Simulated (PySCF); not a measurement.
Compound: pivaloyl fluoride, C5H9FO.
Cartesian coordinates in Å at the GFN2-xTB level; atoms count from 1:
```
atom  x, y, z in Å
C1     0.134    1.302   -0.805
C2    -0.057    0.040    0.035
C3    -0.438   -1.152   -0.855
C4     1.216   -0.282    0.829
C5    -1.177    0.273    1.012
O6    -1.858    1.221    1.178
F7    -1.386   -0.828    1.800
H8     0.389    2.147   -0.171
H9     0.933    1.151   -1.526
H10   -0.780    1.544   -1.341
H11    0.368   -1.351   -1.557
H12   -1.343   -0.936   -1.418
H13   -0.606   -2.043   -0.255
H14    1.477    0.547    1.484
H15    1.079   -1.174    1.435
H16    2.042   -0.452    0.142
```

Method used: PBE0/def2-SVPD in PySCF (dipole) on a GFN2-xTB geometry, gas phase.

Masses are those of the commonest isotopes; rigid-rotor values at the optimised geometry. 

Task: What are A, B and C (cm⁻¹)?

Result: Ia = 152.55, Ib = 211.95, Ic = 253.66 u·Å²; 505379 MHz·u·Å²/I gives 3313, 2384 and 1992 MHz, that is A = 0.11051, B = 0.07954, C = 0.06646 cm⁻¹.

Task: Classify the top.

Result: An asymmetric top. Ray's parameter κ = (2B − A − C)/(A − C) = -0.406; −1 is the prolate and +1 the oblate limit.

Task: What does the inertial defect say?

Result: Not planar: Δ = Ic − Ia − Ib = -110.84 u·Å². For a rigid frame Δ = −2 Σ m c², so Σ m c² = 55.42 u·Å² lies off the ab plane: 17.44 from hydrogen and 37.97 from heavier atoms. The atom farthest from that plane is 2.16 Å away.

Task: Where do the levels up to J = 3 lie, in MHz?

Result: Above 0(0,0):
J = 1: 1(0,1) 4377, 1(1,1) 5305, 1(1,0) 5697
J = 2: 2(0,2) 13030, 2(1,2) 13667, 2(1,1) 14843, 2(2,1) 17629, 2(2,0) 17729
J = 3: 3(0,3) 25796, 3(1,3) 26152, 3(1,2) 28488, 3(2,2) 30759, 3(2,1) 31223, 3(3,1) 36438, 3(3,0) 36455

Task: Predict some low-J microwave lines.

Result: The dipole components are |μa| = 3.06 D, |μb| = 0.93 D, |μc| = 0.00 D; the mirror of this Cs structure is the ab plane, so μc vanishes by symmetry and there are no c-type lines. Intensities carry the squares of the components, which stand as 1.00 : 0.09 (a : b). Some lines, for components of 0.1 D or more:

| type | branch | J(Ka,Kc) | MHz | lower level (cm⁻¹) |
| --- | --- | --- | --- | --- |
| a | Q | 1(1,0) ← 1(1,1) | 392 | 0.177 |
| a | Q | 3(2,1) ← 3(2,2) | 465 | 1.026 |
| a | Q | 2(1,1) ← 2(1,2) | 1176 | 0.456 |
| b | Q | 1(1,0) ← 1(0,1) | 1321 | 0.146 |
| a | Q | 3(1,2) ← 3(1,3) | 2336 | 0.872 |
| b | Q | 3(1,2) ← 3(0,3) | 2692 | 0.860 |
| b | Q | 2(2,1) ← 2(1,2) | 3962 | 0.456 |
| a | R | 1(0,1) ← 0(0,0) | 4377 | 0.000 |
| b | Q | 3(3,0) ← 3(2,1) | 5231 | 1.042 |
| b | R | 1(1,1) ← 0(0,0) | 5305 | 0.000 |
| b | Q | 3(3,1) ← 3(2,2) | 5679 | 1.026 |
| b | R | 2(0,2) ← 1(1,1) | 7725 | 0.177 |
| a | R | 2(1,2) ← 1(1,1) | 8361 | 0.177 |
| b | R | 2(1,2) ← 1(0,1) | 9290 | 0.146 |
| b | R | 3(0,3) ← 2(1,2) | 12129 | 0.456 |
| b | R | 2(2,0) ← 1(1,1) | 12424 | 0.177 |
| a | R | 3(1,3) ← 2(1,2) | 12486 | 0.456 |
| b | R | 3(1,3) ← 2(0,2) | 13123 | 0.435 |
| a | R | 3(2,2) ← 2(2,1) | 13130 | 0.588 |
| a | R | 3(2,1) ← 2(2,0) | 13495 | 0.591 |
| a | R | 3(1,2) ← 2(1,1) | 13645 | 0.495 |
| b | R | 3(2,2) ← 2(1,1) | 15916 | 0.495 |
| b | R | 3(3,0) ← 2(2,1) | 18826 | 0.588 |

Stationary, but not proved a minimum. Constants of a rigid frame at the computed geometry: no zero-point averaging, no centrifugal distortion. A rigid rotor knows nothing of internal rotation, which can split or shift real lines.

Hardware: one thread of an Arm Neoverse V1, on a shared host. Cost: 41 s of wall time. This is the PBE0/def2-SVPD job that gave the dipole, with the excitations it also computed.
